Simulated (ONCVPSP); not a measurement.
Pseudopotential generation for francium (Fr): ONCV, PBE, scalar-relativistic.

```json
{
 "Element": "Fr (Z = 87)",
 "Generator": "ONCVPSP 4.0.1",
 "Type": "optimised norm-conserving Vanderbilt (ONCV)",
 "Functional": "PBE",
 "Relativity": "scalar-relativistic",
 "Frozen core": "[Xe] 4f14 5d10",
 "Valence charge": "9",
 "Reference configuration": "6s2 6p6 7s1",
 "Partial waves": "6s+7s: rc 2.80 bohr, ncon 4, nbas 8, qcut 5.6 1/bohr, 2 projectors; 6p: rc 2.70 bohr, ncon 5, nbas 9, qcut 5.6 1/bohr, 1 projector; d scattering state at 0.03 Ha: rc 2.60 bohr, ncon 4, nbas 7, qcut 3.6 1/bohr, 3 projectors, debl 1.6 Ha",
 "Local potential": "polynomial inside 1.80 bohr (lpopt 5, dvloc0 3 Ha)",
 "Core correction": "Teter function fitted to the true core (icmod 2), fcfact 0.45"
}
```

All-electron outer shells of the reference configuration (PBE, scalar-relativistic, ld1.x):

```json
{"shell": "6s", "level (eV)": "-28.45", "outermost node (bohr)": "0.88", "outermost maximum (bohr)": "1.58"}
{"shell": "6p", "level (eV)": "-12.21", "outermost node (bohr)": "1.01", "outermost maximum (bohr)": "1.93"}
{"shell": "7s", "level (eV)": "-2.17", "outermost node (bohr)": "2.12", "outermost maximum (bohr)": "4.58"}
```

Task: Estimate the cutoffs (Ha) at which the residual kinetic energy of the hardest occupied pseudo-wave falls to 1 and 0.1 mHa per electron.

Result: 9.9 Ha and 12 Ha. The cutoffs count occupied waves only; projector 3 of the d channel, the hardest unoccupied one, needs 37 Ha at the loose tolerance.

Task: What does a ghost test show?

Result: Ghosts flagged at negative energy: d at -7438.2 eV; GHOST(+) flagged for s at 104.7 eV, d at 464.5 eV. A true bound ghost makes a file unfit for plane-wave use.

Task: Which valence shell sets the plane-wave cutoff?

Result: 6p: 10 Ha for 1 mHa per electron, against 8 Ha for 6s.

Task: Tests: 6s2 6p6 7s0; 6s2 6p6 7s0.5; 6s2 6p6 7s0 7p1; 6s1 6p6 7s1. Which has the largest error in its energy relative to the reference configuration, and how large is it?

Result: 6s1 6p6 7s1, with -97 meV (all-electron minus pseudo) on +33.31 eV.

The ONCVPSP run behind this took 4.9 s of wall time on one thread (processor not recorded).
